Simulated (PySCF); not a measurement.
C4H5FSi, SMILES C#C/C(F)=C/[SiH3]. Heavy atoms are numbered as in [CH:1]#[C:2]/[C:3]([F:4])=[CH:5]/[SiH3:6]. Hydrogens are named by the atom that carries them.

The structure is a stationary point at PBE0-D3(BJ)/def2-SVP. The structure was generated by enumeration; whether it is a known compound was not checked.

Method: PBE/def2-TZVP (PySCF).

ESP charges are fitted to the potential on shells at 1.4 to 2.0 van der Waals radii. Atomic charges (e), one atom of each kind:

| atom | meta-Löwdin | ESP fit | IAO |
|---|---|---|---|
| C1 (CH) | -0.16 | -0.33 | -0.19 |
| C2 | -0.05 | ___ | -0.04 |
| C3 | 0.29 | 0.40 | 0.29 |
| F4 | -0.23 | -0.13 | -0.24 |
| C5 (CH) | -0.39 | ___ | -0.48 |
| Si6 (SiH3) | 0.43 | ___ | 0.57 |
| H on C1 | 0.18 | 0.30 | 0.21 |
| H on C5 | 0.15 | ___ | 0.18 |
| H on Si6 | -0.07 | -0.04 | -0.10 |

### Question
Some entries are withheld; supply them. (Estimate from the structure and the level; the computed values follow.)

### Answer

- C2, ESP fit: -0.10
- C5 (CH), ESP fit: -0.42
- Si6 (SiH3), ESP fit: 0.20
- H on C5, ESP fit: 0.20

### Question
Give the Mayer and Wiberg (Löwdin basis) orders of the bonds. (The exact figures need the calculation; the answer reports its results.)

### Answer

```
bond    Mayer  Wiberg
------  -----  ------
C1–C2    2.61    2.87
C2–C3    1.26    1.30
C3–F4    1.08    1.71
C3–C5    1.78    1.91
C5–Si6   0.99    1.16
```
